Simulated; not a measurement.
Input:

Input:
```yaml
crystal:
  periodic: [false, false, false]
  atoms:
    - {symbol: Si, position_ang: [-0.01469801, -0.50408292, -0.01115471]}
    - {symbol: O, position_ang: [-0.14847962, 1.01906834, 0.01640263]}
    - {symbol: H, position_ang: [1.39360918, -1.09538579, 0.02494486]}
basis:
  gaussian:
    orbitals: 6-31G*
hamiltonian:
  xc: {name: PBE0}
magnetization: {spin_polarized: true, initial_magnetization: 1}
```

Question: Which total energy does the run end on?

Answer: -365.03600 Eh (PBE0/6-31G*).
